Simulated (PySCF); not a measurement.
## From a computed spectrum to the compound

A species of 9 atoms with charge 3 has these harmonic modes (PBE0, small Gaussian bases with core potentials, PySCF 2.14.0):

```
cm⁻¹  km/mol  symmetry
 195    22.0        b1
 276     0.0        a2
 362     5.0        a1
 413    74.2        b1
 415    32.2        b2
 503    18.0        b2
 618     7.9        a1
 828    15.9        b1
 871     9.4        a1
1018     2.7        b1
1021     0.0        a2
1024    35.1        b2
1044    83.1        a1
1184    32.1        b2
1254   286.9        a1
1348     1.1        b2
1473     4.8        a1
1558   407.6        b2
3148     1.1        a1
3149   203.2        b2
3167   246.5        a1
```

Task: Which species is it, and in which structure?

Result: [Ce(mal)]3+ (singlet):
```xyz
9

Ce    0.0000    0.0000   -0.8302
O     1.2436    0.0000    0.7467
O    -1.2436    0.0000    0.7467
C     1.2199    0.0000    2.0850
C    -1.2199    0.0000    2.0850
C     0.0000    0.0000    2.7616
H     2.2131    0.0000    2.5722
H    -2.2131    0.0000    2.5722
H     0.0000    0.0000    3.8631
```
Ideal gas at 298.15 K and 1 bar: S = 322.5 J/(mol K), Cp = 89.5 J/(mol K), H − H(0 K) = 16.9 kJ/mol (rigid rotor, harmonic modes, spin degeneracy alone). 
 Other answers can fit too; this one was computed.

Timing: the PySCF run behind this (9 atoms in its input) took 2.3 min (wall time) on 2 threads of Arm Neoverse V1. The host was shared, so the time is rough.
